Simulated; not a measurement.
`[F][Hf]1234([F])([Cl])[C@H]5[C@@H]1[C@@H]2[C@@H]3[C@H]54` at its PBE0-D4/def2-TZVP geometry, where that method's forces vanish. Total charge 0; spin multiplicity 1. Hf takes the def2 core potential.

```xyz
14

F    -2.3841   -0.7974   -1.1650
Hf   -1.3344    0.3755   -0.0845
F    -2.2148    0.4017    1.6092
Cl   -1.6473    2.5332   -1.0014
C     0.8541   -0.2647   -1.1329
C     1.1342    0.8338   -0.2893
C     0.9071    0.4289    1.0431
C     0.4904   -0.9215    1.0245
C     0.4615   -1.3507   -0.3203
H     0.9110   -0.2676   -2.2122
H     1.4413    1.8173   -0.6110
H     1.0075    1.0482    1.9230
H     0.2164   -1.5106    1.8877
H     0.1570   -2.3260   -0.6708
```

Problem. What forces (eV/Å) does r2SCAN-D4/def2-TZVPP give on these atoms? (Best estimate.)

Solution. The calculation gave: 
```
F1  -0.026 -0.018 -0.015
Hf2 -0.083  0.003  0.006
F3  -0.024  0.000  0.027
Cl4 -0.042  0.082 -0.035
C5   0.054 -0.011 -0.226
C6   0.119  0.183 -0.059
C7   0.065  0.123  0.185
C8  -0.019 -0.146  0.184
C9  -0.017 -0.223 -0.066
H10 -0.006  0.002  0.003
H11 -0.006 -0.008  0.003
H12 -0.007 -0.002 -0.003
H13 -0.004  0.005 -0.005
H14 -0.005  0.008  0.001
```

Wall times of runs on this molecule (14 atoms): r2SCAN-D4/def2-TZVPP single point, 4.3 s; PBE0-D4/def2-TZVPP single point, 4.8 s; PBE0-D4/def2-TZVP relaxation, 27 s; PBE0-D4/def2-TZVP vibrational analysis, 4.8 min. They ran on one NVIDIA H100 GPU, with 2 threads of AMD EPYC 7R13. The hosts and some GPUs were shared, and the program was a development build.
